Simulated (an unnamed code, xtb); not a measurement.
## A geometry optimisation of CH7NO3Ti with r2SCAN-D4/def2-SVP

The starting geometry of this gas-phase singlet is a given trial structure with two atoms exchanged.

```xyz
13

C    -0.7945    2.3863   -1.1591
N     0.8388   -0.4148   -0.7013
O    -2.2454   -0.1144    0.1315
O     0.9282   -1.6223    0.1796
O    -0.0969    1.4565    1.8402
Ti   -0.6407    0.8380    0.0287
H     1.7237   -2.2561   -0.1472
H    -0.0491   -2.0988    0.0943
H     1.0516   -1.2440    1.2612
H     1.7558    0.0922   -0.5746
H    -2.3845   -0.6146   -0.7026
H    -0.9074    2.0120   -2.0256
H     0.8409    1.5452    1.7897
```

**Question.** One run relaxed it with r2SCAN-D4/def2-SVP. What is a likely outcome?

**Answer.** It loosens into CH5NO2Ti + H2O, which stay close as a complex. Distances that change by over a tenth: C1–H12 (0.95 → 1.10 Å), Ti6–H11 (2.38 → 2.69 Å), Ti6–H13 (2.41 → 2.67 Å). Contacts that open: N2–O4 (1.50 → 5.25 Å), O4–H9 (1.15 → 1.54 Å), Ti6–H12 (2.38 → 2.93 Å). Contacts that close: C1–N2 (3.27 → 1.38 Å), O5–H9 (2.99 → 1.03 Å).

The energy falls by 11.27 eV over 37 steps:

| step | E − E(last) (eV) |
| --- | --- |
| 1 | 11.275 |
| 5 | 5.486 |
| 9 | 2.620 |
| 13 | 0.599 |
| 17 | 0.166 |
| 21 | 0.110 |
| 25 | 0.097 |
| 29 | 0.024 |
| 33 | 0.002 |
| 37 | 0.000 |

Final geometry (Å):

```xyz
13

C    -0.4723    1.9784   -1.2406
N     0.7631    1.7006   -1.8018
O    -1.0991   -1.1110   -0.4946
O    -0.2275   -1.9880    1.8000
O     1.1899    0.0230    1.1516
Ti    0.1527    0.3129   -0.6653
H     0.1956   -2.8342    1.6007
H    -0.7577   -1.7769    0.9692
H     0.7309   -0.8025    1.5624
H     1.4408    2.4252   -2.0469
H    -1.8461   -1.4616   -0.9893
H    -1.1456    2.7609   -1.6257
H     1.0959    0.7385    1.7953
```

From the same start GFN2-xTB ends elsewhere, differing in N2–Ti6 (2.87 against 1.89 Å here), O4–Ti6 (2.53 against 3.39 Å here), O5–H9 (2.69 against 1.03 Å here), Ti6–H9 (1.63 against 2.56 Å here), Ti6–H11 (2.46 against 2.69 Å here).

From so rough a start the end depends on the optimiser's path, so another program may land elsewhere. The end wasn't checked by frequencies. Run with the unnamed code, 4 min on 2 threads of Arm Neoverse V1, with other jobs on the host.
